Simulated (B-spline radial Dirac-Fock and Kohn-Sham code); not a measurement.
**How the binding energies of Sg³⁴⁺ add up**

System: the Sg³⁴⁺ ion in the configuration [Xe] 4f14 5d4 (predicted ground configuration); nuclear rms radius 5.9666 fm (A = 269).

Input of the calculation (task.json; shells as n, l, electrons):

```json
{"items": [{
  "Z": 106,
  "q": 34,
  "cfg": [[1, 0, 2], [2, 0, 2], [2, 1, 6], [3, 0, 2], [3, 1, 6], [3, 2, 10], [4, 0, 2], [4, 1, 6], [4, 2, 10], [4, 3, 14], [5, 0, 2], [5, 1, 6], [5, 2, 4]],
  "A": 269,
  "rrms": 5.9666,
  "do": ["binding"]
}]}
```

Launch: `python xray_run.py task.json out`

The computed values come from a B-spline atomic structure program: Dirac-Fock energy differences between relaxed states, corrected for Breit and QED terms. The model has no electron correlation. Energies are counted from the vacuum level.

All terms are in eV, carry their sign (relaxation lowers the binding energy) and add up to the binding energy; ⟨r⟩ is the mean radius of the orbital in the initial state.

| subshell | −ε (Koopmans) | relaxation | Breit | self-energy | vacuum polarisation | binding energy | ⟨r⟩ (bohr) |
| --- | --- | --- | --- | --- | --- | --- | --- |
| K (1s) | 167168.6 | -103.93 | -800.25 | -627.02 | 197.69 | 165835.1 | 0.011 |
| L1 (2s) | 34159.8 | -55.10 | -108.42 | -114.42 | 35.89 | 33917.7 | 0.045 |
| L2 (2p1/2) | 33140.8 | -62.31 | -179.98 | -20.03 | 7.22 | 32885.7 | 0.035 |
| L3 (2p3/2) | 25163.5 | -52.45 | -83.32 | -10.52 | -0.96 | 25016.2 | 0.048 |
| M1 (3s) | 9882.4 | -25.91 | -23.30 | -26.78 | 8.63 | 9815.0 | 0.117 |
| M2 (3p1/2) | 9409.9 | -27.90 | -38.54 | -5.44 | 1.94 | 9340.0 | 0.109 |
| M3 (3p3/2) | 7486.1 | -22.88 | -16.92 | -3.02 | -0.31 | 7443.0 | 0.131 |
| M4 (3d3/2) | 6764.5 | -26.93 | -16.17 | 1.43 | -0.35 | 6722.4 | 0.112 |
| M5 (3d5/2) | 6415.8 | -25.40 | -10.92 | 0.61 | -0.32 | 6379.7 | 0.118 |
| N1 (4s) | 3515.1 | -7.68 | -6.30 | -7.60 | 2.47 | 3496.0 | 0.251 |
| N2 (4p1/2) | 3290.1 | -8.02 | -10.29 | -1.42 | 0.55 | 3270.9 | 0.248 |
| N3 (4p3/2) | 2741.2 | -5.93 | -4.06 | -0.77 | -0.11 | 2730.4 | 0.286 |
| N4 (4d3/2) | 2391.3 | -6.53 | -3.51 | 0.45 | -0.12 | 2381.6 | 0.278 |
| N5 (4d5/2) | 2296.4 | -5.97 | -2.14 | 0.23 | -0.11 | 2288.5 | 0.289 |
| N6 (4f5/2) | 1840.5 | -7.17 | -0.94 | 0.46 | -0.09 | 1832.7 | 0.268 |
| N7 (4f7/2) | 1813.2 | -6.85 | -0.30 | 0.35 | -0.09 | 1806.3 | 0.273 |
| O1 (5s) | 1575.8 | -1.17 | -2.04 | -2.39 | 0.78 | 1571.0 | 0.486 |
| O2 (5p1/2) | 1469.7 | -1.21 | -3.16 | -0.43 | 0.17 | 1465.1 | 0.492 |
| O3 (5p3/2) | 1296.6 | -0.84 | -1.25 | -0.23 | -0.04 | 1294.3 | 0.552 |
| O4,5 (5d) | 1126.6 | -0.74 | -0.75 | 0.11 | -0.04 | 1125.1 | 0.585 |

For the deepest level, K (1s), the Breit terms make up -0.483 % of the binding energy, QED -0.259 % and orbital relaxation -0.063 %.

Going to the tabulated ground configuration of the next ion removes an electron from O4,5 (5d), computed at 1125.1 eV. NIST lists 1143 ± 5 eV as the ionisation energy of this species (theoretical), +17.85 eV from the computed value. Where a p, d or f shell is open in either ion the computed value averages over both j values and all terms, while the table refers to the lowest levels; that difference holds spin-orbit splitting (largest in heavy or highly charged ions), term energies where several electrons share open shells, and correlation, and it can reach 10 % or more.
